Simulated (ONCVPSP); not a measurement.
# Scattering properties, ONCV potential for erbium

| Item | Value |
| --- | --- |
| Element | erbium |
| Generator | ONCVPSP 4.0.1 |
| Type | optimised norm-conserving Vanderbilt (ONCV) |
| Functional | BLYP |
| Relativity | scalar-relativistic |
| Frozen core | [Kr] 4d10 |
| Valence charge | 22 |
| Reference configuration | 4f12 5s2 5p6 6s2 |
| Partial waves | 5s+6s: rc 2.35 bohr, ncon 4, nbas 8, qcut 4.4 1/bohr, 2 projectors; 5p: rc 2.05 bohr, ncon 4, nbas 7, qcut 8.2 1/bohr, 2 projectors, debl 3.3 Ha; d scattering state at 0.34 Ha: rc 1.95 bohr, ncon 3, nbas 6, qcut 4.3 1/bohr, 2 projectors, debl 1.1 Ha; 4f: rc 1.25 bohr, ncon 4, nbas 9, qcut 14.9 1/bohr, 2 projectors, debl 0.4 Ha |
| Local potential | polynomial inside 1.10 bohr (lpopt 2, dvloc0 0 Ha) |
| Core correction | Teter function, fcfact 2.25, rcfact 1.5 |

In the d channel the program set the typed energies aside and used 0.050, 1.150 Ha.

The phase is arctan(r·R′/R) of the radial function R(r), unwrapped; energies in Ha, scanned from -3 to 5 Ha. A pole is an energy at which the radial function vanishes at the test radius. The pseudo phase is shifted by a multiple of π to meet the all-electron one at the reference energy, and phase errors are pseudo minus all-electron; the curves can meet again beyond the range given. Levels narrower than the energy grid can be missing from the lists of poles.

Problem. For each channel, where are the poles, and over which energies does the pseudopotential scatter like the atom?

Solution.

```tsv
channel	radius (bohr)	reference energy (Ha)	poles, all-electron	poles, pseudo	unbroken range about the reference energy with phases within 0.05 rad	phase error 1 Ha above the reference energy (rad)
s	2.38	-0.14	-1.80, 2.59	-1.80, 2.21, 3.55	below 2.3	-0.005
p	2.08	-0.96	-0.43	-0.43	the whole range	-0.000
d	1.98	0.05	1.62	1.62	below 4.0	-0.000
f	1.27	-0.11	0.52	0.52	the whole range	+0.000
```

Note: no bound ghost flagged; GHOST(+) flagged for s at 74.6 eV.

Phases in the d channel:

```csv
E (Ha),all-electron,pseudo
-2.98,1.292,1.292
-2.76,1.276,1.276
-2.54,1.258,1.257
-2.32,1.236,1.235
-2.10,1.209,1.208
-1.88,1.175,1.175
-1.66,1.132,1.132
-1.44,1.076,1.076
-1.22,0.997,0.997
-1.00,0.882,0.882
-0.78,0.702,0.702
-0.56,0.406,0.406
-0.34,-0.046,-0.046
-0.12,-0.544,-0.544
0.10,-0.908,-0.908
0.32,-1.132,-1.132
0.54,-1.273,-1.273
0.76,-1.369,-1.369
0.98,-1.438,-1.438
1.20,-1.492,-1.492
1.42,-1.536,-1.536
1.64,-1.574,-1.574
1.86,-1.609,-1.609
2.08,-1.643,-1.643
2.30,-1.677,-1.677
2.52,-1.713,-1.714
2.74,-1.754,-1.755
2.96,-1.802,-1.804
3.18,-1.863,-1.867
3.40,-1.947,-1.953
3.62,-2.070,-2.084
3.84,-2.271,-2.302
4.06,-2.623,-2.694
4.28,-3.175,-3.287
4.50,-3.709,-3.803
4.72,-4.038,-4.103
4.94,-4.226,-4.271
```

Cost: the ONCVPSP run behind this took 6.1 s (wall time) on one thread (processor not recorded).
